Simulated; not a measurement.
Program: an electronic-structure code.

Input:

```yaml
crystal:
  periodic: [false, false, false]
  atoms:
    - { symbol: B, position_ang: [-0.944321, 0.671281, -0.930608] }
    - { symbol: As, position_ang: [0.74557, 0.628585, 0.091213] }
    - { symbol: "N", position_ang: [0.881542, -1.052041, 0.925644] }
    - { symbol: H, position_ang: [-1.356731, -0.322629, -1.498466] }
    - { symbol: H, position_ang: [-1.460196, 1.754113, -1.127758] }
    - { symbol: H, position_ang: [0.325377, 1.493676, 1.28687] }
    - { symbol: H, position_ang: [1.72568, -1.522538, 0.574442] }
    - { symbol: H, position_ang: [0.083058, -1.650447, 0.678664] }
basis:
  gaussian: { orbitals: def2-SVP }
hamiltonian:
  xc: pbe
  dispersion: d4
neb:
  order_check: false
  images: 7
  f_tol: 0.03
  max_iterations: 8
  initial_path: idpp
  max_displacement: 0.02
  optimiser: fire
  final_atoms:
    - { symbol: B, position_ang: [-0.944321, 0.671281, -0.930608] }
    - { symbol: As, position_ang: [0.74557, 0.628585, 0.091213] }
    - { symbol: "N", position_ang: [0.881542, -1.052041, 0.925644] }
    - { symbol: H, position_ang: [-1.356731, -0.322629, -1.498466] }
    - { symbol: H, position_ang: [-1.460196, 1.754113, -1.127758] }
    - { symbol: H, position_ang: [0.325377, 1.493676, 1.28687] }
    - { symbol: H, position_ang: [1.72568, -1.522538, 0.574442] }
    - { symbol: H, position_ang: [0.083058, -1.650447, 0.678664] }
```

Launched with:

```bash
$ dft run input.yaml --threads 1 --pin off --max-ram 2048MiB --backend cpu --events-out ev --progress --plain --runs-dir out
```

Q: What happens when this is run?

A: The program refused the input.

```
Error: invalid value for `neb.final_atoms`: is identical to crystal.atoms — the two endpoints must differ for a path to exist
```

Run time: the PBE-D4/def2-SVP path search behind this (8 atoms in its input) lasted 0.02 s of wall time on one thread of Intel Xeon 6975P-C (Granite Rapids), with a peak memory of 0.054 GiB. The host was shared, and the program was a development build.
